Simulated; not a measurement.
Ideal-gas functions of `O=C=N[SiH](Cl)Cl` at 600 K and 1 bar, from a frequency run at PBE0-D4/def2-TZVP.

Molar mass 142.02 g/mol, point group Cs (symmetry number 1), electronic degeneracy 1, moments of inertia 225.148, 397.335, 562.189 u Å². Harmonic wavenumbers (cm⁻¹, unscaled): 24, 54, 178, 236, 300, 510, 600, 628, 640, 690, 810, 834, 1523, 2317, 2414.

Use S(trans) = R[1.5 ln M + 2.5 ln T − 1.1517]; rotational temperatures θ = 24.2544 K / I; S(rot) = R[ln(√π/σ · √(T³/θAθBθC)) + 1.5]; for each mode x = 1.438777 ν̃/T, S = R[x/(eˣ − 1) − ln(1 − e⁻ˣ)] and H = RT x/(eˣ − 1); 1 cm⁻¹ = 0.0119627 kJ/mol; R = 8.31446 J/(mol·K).

Problem. By hand: the entropy, in J/(mol·K).

Solution. Translation 185.2. Rotation: θ = 0.1077, 0.061, 0.0431 K, giving 131.0. Vibration, mode by mode: 32.05, 25.32, 15.46, 13.16, 11.23, 7.14, 5.97, 5.65, 5.52, 5.02, 3.99, 3.81, 1.03, 0.21, 0.17, in all 135.7. Electronic 0.0. Sum 451.9 J/(mol·K).

Problem. By hand: H − E and G − E in kJ/mol, counted from the electronic energy.

Solution. Zero-point energy ½ × 11758 × 0.0119627 = 70.3; thermal vibration 35.5; translation, rotation and pV give 4 RT = 20.0. H − E = 125.8 kJ/mol, and G − E = 125.8 − 600 × 451.9/1000 = -145.3 kJ/mol.

Vibration gives 30 % of the entropy, 57.4 J/(mol·K) of it from the modes under 150 cm⁻¹: soft modes count most, and the harmonic formula is weakest for them. The sum counts one conformer and one mirror image; others add a mixing term.

Wall times of runs on this molecule (7 atoms): PBE0-D4/def2-TZVP relaxation, 33 s; PBE0-D4/def2-TZVP vibrational analysis, 73 s. They ran on 4 threads of Intel Xeon Platinum 8488C. The hosts were shared with other jobs. The program was a development build.
